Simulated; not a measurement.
Program: an electronic-structure code.

Input file:

```yaml
crystal:
  periodic: [false, false, false]
  atoms:
    - { symbol: W, position_ang: [-0.24531, -0.114146, -0.106402] }
    - { symbol: H, position_ang: [-0.313061, 0.348036, 1.528222] }
    - { symbol: Cl, position_ang: [1.404306, -1.138009, 1.237581] }
    - { symbol: F, position_ang: [-0.758329, 1.651025, -0.456126] }
    - { symbol: Cl, position_ang: [-2.472826, -0.390003, 0.466715] }
    - { symbol: Cl, position_ang: [-0.42446, -2.182601, -1.141619] }
    - { symbol: F, position_ang: [1.193056, 0.405661, -1.206952] }
    - { symbol: O, position_ang: [0.769437, 0.409315, 3.102967] }
    - { symbol: H, position_ang: [0.332786, -0.330378, 3.592714] }
magnetization:
  spin_polarized: true
  initial_magnetization: 1
basis:
  gaussian: { orbitals: def2-SVP }
hamiltonian:
  xc: pbe
neb:
  order_check: false
  images: 0
  f_tol: 0.03
  max_iterations: 8
  spring: 50.0
  final_atoms:
    - { symbol: W, position_ang: [0.09375106, -0.0911532, 0.01491722] }
    - { symbol: H, position_ang: [-0.53129317, 0.67835619, 2.64996852] }
    - { symbol: Cl, position_ang: [2.42439874, -0.07227251, 0.15990403] }
    - { symbol: F, position_ang: [0.12347574, 1.71164004, 0.55108048] }
    - { symbol: Cl, position_ang: [-2.2582041, 0.10516535, 0.00484496] }
    - { symbol: Cl, position_ang: [-0.03038818, -2.35667533, 0.52860932] }
    - { symbol: F, position_ang: [0.14740066, -0.3314941, -1.82139826] }
    - { symbol: O, position_ang: [-0.03396477, -0.08446474, 2.29026647] }
    - { symbol: H, position_ang: [-0.44957698, -0.9002017, 2.63890726] }
  initial_path:
    images:
      - { positions_ang: [[-0.24531, -0.114146, -0.106402], [-0.313061, 0.348036, 1.528222], [1.404306, -1.138009, 1.237581], [-0.758329, 1.651025, -0.456126], [-2.472826, -0.390003, 0.466715], [-0.42446, -2.182601, -1.141619], [1.193056, 0.405661, -1.206952], [0.769437, 0.409315, 3.102967], [0.332786, -0.330378, 3.592714]] }
      - { positions_ang: [[-0.18774296, -0.09354786, -0.08138994], [-0.22390651, 0.27089379, 1.63653803], [1.64578477, -0.89521467, 0.91006228], [-0.54685898, 1.69178829, -0.3611479], [-2.4546957, -0.26667104, 0.36498284], [-0.35524022, -2.24104283, -0.83523984], [0.8772742, 0.27958682, -1.3687953], [0.59770866, 0.32869301, 3.14473768], [0.13327573, -0.4155855, 3.60735216]] }
      - { positions_ang: [[-0.13017593, -0.07294972, -0.05637788], [-0.13475203, 0.19375157, 1.74485406], [1.88726355, -0.65242035, 0.58254356], [-0.33538895, 1.73255158, -0.26616981], [-2.4365654, -0.14333909, 0.26325069], [-0.28602043, -2.29948466, -0.52886068], [0.56149241, 0.15351265, -1.53063861], [0.42598033, 0.24807101, 3.18650835], [-0.06623454, -0.500793, 3.62199032]] }
      - { positions_ang: [[-0.07260889, -0.05235158, -0.03136582], [-0.04559754, 0.11660936, 1.8531701], [2.12874232, -0.40962602, 0.25502484], [-0.12391893, 1.77331487, -0.17119171], [-2.41843511, -0.02000713, 0.16151853], [-0.21680065, -2.35792648, -0.22248152], [0.24571061, 0.02743847, -1.69248191], [0.25425199, 0.16744902, 3.22827903], [-0.26574481, -0.5860005, 3.63662847]] }
      - { positions_ang: [[-0.01504186, -0.03175344, -0.00635376], [0.04355694, 0.03946714, 1.96148613], [2.3702211, -0.16683169, -0.07249388], [0.0875511, 1.81407816, -0.07621362], [-2.40030481, 0.10332482, 0.05978637], [-0.14758086, -2.41636831, 0.08389763], [-0.07007118, -0.09863571, -1.85432522], [0.08252365, 0.08682702, 3.27004971], [-0.46525508, -0.671208, 3.65126663]] }
      - { positions_ang: [[0.01215637, -0.04660338, -0.00103601], [-0.10015559, 0.19918941, 2.13360673], [2.38376551, -0.1431919, -0.01439441], [0.09653226, 1.78846863, 0.08060991], [-2.36477963, 0.10378495, 0.04605102], [-0.11828269, -2.40144506, 0.19507556], [-0.01570322, -0.15685031, -1.84609348], [0.05340155, 0.04400408, 3.0251039], [-0.46133555, -0.72845642, 3.39817679]] }
      - { positions_ang: [[0.0393546, -0.06145332, 0.00428173], [-0.24386812, 0.35891167, 2.30572733], [2.39730992, -0.1195521, 0.04370507], [0.10551342, 1.7628591, 0.23743343], [-2.32925445, 0.10424509, 0.03231567], [-0.08898452, -2.38652182, 0.30625348], [0.03866474, -0.21506491, -1.83786174], [0.02427944, 0.00118114, 2.78015809], [-0.45741603, -0.78570485, 3.14508694]] }
      - { positions_ang: [[0.06655283, -0.07630326, 0.00959948], [-0.38758064, 0.51863393, 2.47784793], [2.41085433, -0.09591231, 0.10180455], [0.11449458, 1.73724957, 0.39425696], [-2.29372928, 0.10470522, 0.01858031], [-0.05968635, -2.37159857, 0.4174314], [0.0930327, -0.2732795, -1.82963], [-0.00484267, -0.0416418, 2.53521228], [-0.45349651, -0.84295327, 2.8919971]] }
      - { positions_ang: [[0.09375106, -0.0911532, 0.01491722], [-0.53129317, 0.67835619, 2.64996852], [2.42439874, -0.07227251, 0.15990403], [0.12347574, 1.71164004, 0.55108048], [-2.2582041, 0.10516535, 0.00484496], [-0.03038818, -2.35667533, 0.52860932], [0.14740066, -0.3314941, -1.82139826], [-0.03396477, -0.08446474, 2.29026647], [-0.44957698, -0.9002017, 2.63890726]] }
```

Launched with:

```bash
$ dft run input.yaml --threads 4 --pin off --max-ram 5120MiB --backend cpu --events-out ev --progress --plain --runs-dir out
```

Task: What does the program answer?

Result: The program refused the input.

```
Error: 2 input errors — fix all and re-run
  1. invalid value for `neb.images`: must be ≥ 1; got 0
  2. invalid value for `neb.initial_path`: its number of entries is 9 where neb.images is 0 — a listed band holds both endpoints and every movable image in path order, neb.images + 2 = 2 entries, and is never re-spaced: set neb.images to 7, or list 2 entries
```

Cost: the PBE/def2-SVP path search behind this (9 atoms in its input) lasted 0.02 s of wall time on 4 threads of Intel Xeon 6975P-C (Granite Rapids). The host was shared with other jobs. The program was a development build.
